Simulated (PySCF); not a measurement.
These 2 structures share the formula C6H4F3O (doublet state). Theory: PySCF 2.14.0, PBE0-D3(BJ)/def2-SVP geometry optimisation, gas phase. One conformer each; no zero-point energy, no entropy. No frequencies were run at this level. Point groups hold within 0.08 Å. The open-shell SCF solutions weren't tested for stability.

**Question.** Order them by energy at this level, lowest first, and give relative energies in kcal/mol.
A. `[F:1][C:2]([F:3])([F:4])[CH2:5][c:6]1[c:7][o:8][cH:9][cH:10]1` (doublet state) with C2–C5–C6–C7 117°
B. `[F:1][C:2]([F:3])([F:4])[CH2:5][c:6]1[cH:7][c:8][o:9][cH:10]1` (doublet state) with C2–C5–C6–C7 -65°

**Answer.** B (0.0), A (0.0).

Neighbours under 5.0 kcal/mol apart (FC(F)(F)Cc1c[c]oc1 and FC(F)(F)Cc1[c]occ1) can change places with a better method, another conformer or zero-point energy. Both arise from one parent by loss of a hydrogen atom (FC(F)(F)Cc1c[c]oc1: H removed from aryl C; FC(F)(F)Cc1[c]occ1: H removed from aryl C), so the differences are those of the electronic X–H dissociation energies at this level.

| SMILES | E (Eh) | E rel (kcal/mol) | dipole (D) | point group | A, B, C (MHz) | ⟨S²⟩ |
| --- | --- | --- | --- | --- | --- | --- |
| FC(F)(F)Cc1c[c]oc1 | -604.62771 | 0.0 | 1.86 | C1 | 3361, 797.8, 746.2 | 0.764 |
| FC(F)(F)Cc1[c]occ1 | -604.62764 | 0.0 | 1.78 | C1 | 3434, 781.8, 735.9 | 0.764 |

**Question.** As an exercise, what shares would exp(−E/RT) give at 2000 K from these electronic energies alone (no entropy, no degeneracies)?

**Answer.** RT = 3.974 kcal/mol: FC(F)(F)Cc1c[c]oc1 50.3 %, FC(F)(F)Cc1[c]occ1 49.7 %.

Cost: of two timed runs behind this (PBE0-D3(BJ)/def2-SVP geometry optimisation; inputs of 14 atoms), the shorter needed 4.8 min of wall time and the longer 7.4 min, on one thread (processor not recorded).
